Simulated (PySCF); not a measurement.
# Electric field gradients and quadrupole coupling constants

Species: C₅H₁₀P₂S.
Atom-mapped SMILES: `[CH3:1][CH2:2][P@@H:3](=[S:4])[C:5]#[C:6][PH:7][CH3:8]` (hydrogens: H9, H10, H11 on C1; H12, H13 on C2; H14 on P3; H15 on P7; H16, H17, H18 on C8)

Geometry (GFN2-xTB, Å), atoms numbered from 1 in this order:
```xyz
18
C5H10P2S angstrom
C     -2.6114   -0.1069   -1.2365
C     -2.4165   -0.7433    0.1305
P     -1.3852    0.2869    1.2501
S     -1.1141   -0.3937    3.0386
C      0.0976    0.5728    0.3478
C      1.2453    0.6816   -0.0302
P      2.8200    0.7924   -0.8211
C      3.7258   -0.3572    0.3198
H     -1.6486    0.0880   -1.7057
H     -3.1482    0.8359   -1.1481
H     -3.1843   -0.7693   -1.8819
H     -3.3716   -0.9079    0.6400
H     -1.9136   -1.7138    0.0546
H     -1.9990    1.5412    1.1486
H      3.1669    1.9742   -0.1461
H      4.7959   -0.2469    0.1510
H      3.4416   -1.3837    0.0896
H      3.4906   -0.1440    1.3609
```

Field gradients from the PBE0/pcSseg-1 density (PySCF, non-relativistic), principal values in atomic units, ordered |Vxx| ≤ |Vyy| ≤ |Vzz|:

| atom | Vxx | Vyy | Vzz |
| --- | --- | --- | --- |
| S4 | -1.1424 | -1.2541 | 2.3965 |

Q: Find the asymmetry η = (Vxx − Vyy)/Vzz and the couplings χ = eQV/h (234.96 MHz × Q in barn × V in au), with Q(33S) = −0.0678 b.

A: 
```
atom         environment  nucleus     η  χzz (MHz)  χxx (MHz)  χyy (MHz)
  S4  sulfur bonded to P      33S  0.05     -38.18      18.20      19.98
```

The tensor is traceless: Vxx + Vyy + Vzz = 0.

Q: What is Vzz at S4 in SI units (1 au = 9.71736 × 10²¹ V/m²)?

A: 2.3965 au = 23.288 × 10²¹ V/m².

Were the hydrogens deuterons (Q(2H) = 0.00286 b), χzz would run from 124 kHz (H14) to 211 kHz (H11 and H16).

One conformer (not necessarily the lowest) at the GFN2-xTB geometry, without solvent, vibrations or thermal averaging. GFN2-xTB bond lengths can be off by several hundredths of an ångström, more for odd bonds, and the gradients follow them. With so small a basis the couplings can be 20 % off.

These values come from a run that also computed NMR shieldings. The run took about 80 s of CPU time (one thread, shared machine).
